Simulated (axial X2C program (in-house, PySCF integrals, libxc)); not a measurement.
# HsS: a run with one poor setting

Calculated with an in-house all-electron X2C program for linear molecules (integrals from PySCF). Spin-free means the one-electron spin-free X2C Hamiltonian. Basis: Hs dyall-v2z [12s14p11d8f], S dyall-v2z [6s7p1d] (cores contracted in-house); Gaussian nuclei, density fitting, unrestricted open shells. Masses: Hs 270 u (mass number), S 31.972 u.

One setting of this run was spoiled on purpose, so its numbers are not properties of HsS. Level: r2SCAN0, without spin–orbit coupling; state M_S = 2, Λ = 0 (beyond evenly filled blocks: π+α, π-α, δ+α, δ-α).

| R (Å) | E − E(lowest point) (eV) | SCF iterations |
| --- | --- | --- |
| 1.877 | 1.8952 | 12 |
| 1.964 | 0.7835 | 12 |
| 2.029 | 0.3103 | 12 |
| 2.093 | 0.0674 | 12 |
| 2.158 | 0.0000 | 11 |
| 2.233 | 0.0837 | 11 |
| 2.309 | 0.2912 | 12 |
| 2.406 | 0.6725 | 13 |
| 2.525 | 1.2202 | 13 |
| 2.697 | 1.9910 | 13 |

Fit: Re 2.156 Å, ωe 545.7 cm⁻¹, residual 1.6 microhartree, De 3.93 eV.

Output at the reference distance:

```
spin-free X2C-1e  r2SCAN0
basis functions 197  fitting functions 1074  grid points 456
iter        total energy     max residual
   1     -43012.999054448     8.96e-01
   2     -43013.006080058     5.60e-03
   3     -43013.006098754     2.38e-03
   4     -43013.006042662     2.87e-03
   5     -43013.006196734     4.66e-04
   6     -43013.006201147     1.56e-04
   7     -43013.006202237     1.15e-04
   8     -43013.006202720     2.57e-05
   9     -43013.006202783     1.17e-05
  10     -43013.006202800     4.61e-06
  11     -43013.006202801     1.53e-06
converged
one-electron -58830.59517934  Coulomb 16083.22123168  exact exchange -169.43703083  xc functional -519.92933945  nuclear repulsion 423.73411514
```

**Question.** Which setting was spoiled?
A. integration grid too coarse
B. an excited determinant was followed
C. density fitting set too sparse
D. virtual space cut too low
E. too few iterations allowed

**Answer.** A. Integration grid too coarse: 45 radial and 6 angular points an atom against the usual 100 and 30 (atoms up to Ar take three quarters of the radial points).

Of two timed runs behind this (inputs of 2 atoms), the shorter took 9.8 s of wall time and the longer 51 s, on one thread of Arm Neoverse N1. The hosts were shared with other jobs, which can slow a run.
